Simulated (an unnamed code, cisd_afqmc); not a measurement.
System: I2, charge 0, singlet. I2 (SMILES II).
B3LYP-D3(BJ)/def2-TZVP minimum from the unnamed code:
```xyz
2

I      0.0000     0.0000    -1.3474
I      0.0000     0.0000     1.3474
```

Atomisation energy term by term, kcal/mol (programs: unnamed code, cisd_afqmc). Open shells are spin-unrestricted; no spin-orbit coupling. Correlated methods leave the cores frozen (noble-gas shells, and filled d and f shells in the p block). Past Kr the def2 sets carry scalar-relativistic core potentials. The Monte Carlo rows (phaseless AFQMC, CISD trial, step 0.005/hartree) carry one-sigma bars that omit the constraint's bias. Outlying blocks are dropped, and bars are widened where a walk drifts. Over all cases where full CI ran beside it in this data, AFQMC minus full CI had a median of +0.1 mEh and passed +0.4 mEh in a tenth of the cases. CBS(X,Y): correlation extrapolated as X^-3, Hartree-Fock from the larger set. A bracket is a step between two methods taken in the basis named. Spin-orbit terms, left out, reach several kcal/mol per atom for Br and I, and more for heavier atoms. They lower the two free I atoms much more than the closed-shell molecule, so the spin-orbit-free D0 below lies well above the measured one.

```
term                                                basis  kcal/mol
-----------------------  --------------------------------  --------
Hartree-Fock                                   def2-QZVPP     14.70
CCSD correlation               CBS(def2-TZVPP,def2-QZVPP)     28.50
(T)                            CBS(def2-TZVPP,def2-QZVPP)      4.00
CCSDT(Q) - CCSD(T)                             def2-TZVPP      0.19
CCSDTQ - CCSDT(Q)                                def2-SVP     -0.02
minus zero-point energy  B3LYP-D3(BJ)/def2-TZVP, harmonic     -0.30
sum: D0                                                        47.1
```

The step beyond CCSD(T) by other levels: CCSDTQ in def2-SVP 0.26; AFQMC/CISD in def2-SVP 0.14 ± 0.14; CCSDT(Q) in def2-SVP 0.27; AFQMC/CISD in def2-TZVPP 0.10 ± 0.25 kcal/mol.
